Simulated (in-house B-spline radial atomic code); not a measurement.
How numerical settings move a run on the meitnerium ion Mt³⁺, [Rn] 5f14 6d5 7s1. Computed with a B-spline radial code for spherical atoms: Dirac-Hartree-Fock, average of configuration, Fermi nucleus of rms radius 6.01962 fm.

Command:
```bash
python run_scf.py task.json out
```
Settings of the sound reference run:
```
Z                109
electrons        106
configuration    [Rn] 5f14 6d5 7s1
hamiltonian      dirac
method           hf
spin_polarised   False
nucleus          fermi
rms_radius       6.01962
mass_number      277
atomic_mass      277.1535
speed_of_light   137.036
knot_spacing     0.22
spline_order     8
gauss_points     12
box_radius       16.22
max_iterations   70
damping          0.5
damped_steps     3
diis_vectors     10
tolerance        1e-08
start            Thomas-Fermi
```

Run time, properties included: 3 s on 1 thread of Arm Neoverse N1, on a shared host.

It converges in 10 iterations to -43923.623290 hartree, with 7s1/2 at -37.8229 eV. The other runs change the listed settings, some to values that make no sense; their results aren't properties of the atom or ion. Radii are in bohr (the nuclear one in fm), a minus after a letter asks for a j subshell, and «unchanged» means within 1e-8 hartree. The run stops when the residual is below 10 × tolerance × max(1, Z/10), or a noise floor if that is larger, and the energy moves by less than 1e-8 × √|E| hartree; so very loose and very tight tolerances often act alike.

```tsv
changed settings	outcome
damped_steps = 30	converged in 20 iterations, energy unchanged, 7s1/2 level -5.4e-06 eV
electrons = 108, configuration = [Rn] 5f14 6d5 7s3, max_iterations = 100	stopped with error: shell 7s holds at most 2 electrons
tolerance = 1e-06	converged in 8 iterations, energy +7.20e-08 hartree from the reference, 7s1/2 level +7.1e-04 eV
first_knot = 0.0275	converged in 10 iterations, energy +7.73e+02 hartree from the reference, 7s1/2 level +8.2e-01 eV
first_knot = 0.00917	converged in 10 iterations, energy +9.08e+01 hartree from the reference, 7s1/2 level +1.2e-01 eV
tolerance = 1e-13	converged in 10 iterations, energy unchanged
damped_steps = 1	converged in 8 iterations, energy unchanged, 7s1/2 level -1.2e-05 eV
first_knot = 9.17e-07	converged in 9 iterations, energy +1.10e-05 hartree from the reference, 7s1/2 level +1.1e-05 eV
first_knot = 9.17e-05	converged in 10 iterations, energy -1.95e-04 hartree from the reference, 7s1/2 level +4.1e-07 eV
damped_steps = 0	converged in 8 iterations, energy unchanged, 7s1/2 level -1.6e-05 eV
electrons = 114, configuration = [Rn] 5f14 6d5 7s1 9s2 9p6, max_iterations = 60	not converged after 60 iterations, last residual 7.8e-03
spline_order = 3, max_iterations = 50, damped_steps = 1, tolerance = 0.0001	converged in 7 iterations, energy +2.04e+00 hartree from the reference, 7s1/2 level +7.3e-02 eV
damped_steps = 8	converged in 13 iterations, energy unchanged, 7s1/2 level -1.3e-06 eV
first_knot = 9.17e-06	converged in 10 iterations, energy +9.09e-06 hartree from the reference
```

Q: What happens with first_knot = 0.000917?

A: Converged in 10 iterations, energy -1.10e+01 hartree from the reference, 7s1/2 level -2.0e-02 eV.

Q: What happens with spline_order = 5, gauss_points = 8, max_iterations = 3, damped_steps = 1?

A: Not converged after 3 iterations, last residual 8.8e-02, last energy +5.27e-02 hartree from the reference.

Q: What happens with spline_order = 6, gauss_points = 4, first_knot = 9.17e-07, max_iterations = 75, diis_vectors = 0?

A: Converged in 19 iterations, energy -3.15e-05 hartree from the reference, 7s1/2 level -8.5e-06 eV.

Q: What happens with method = revtpss,revtpss?

A: Stopped with error: meta-GGAs are not served with the Dirac Hamiltonian.
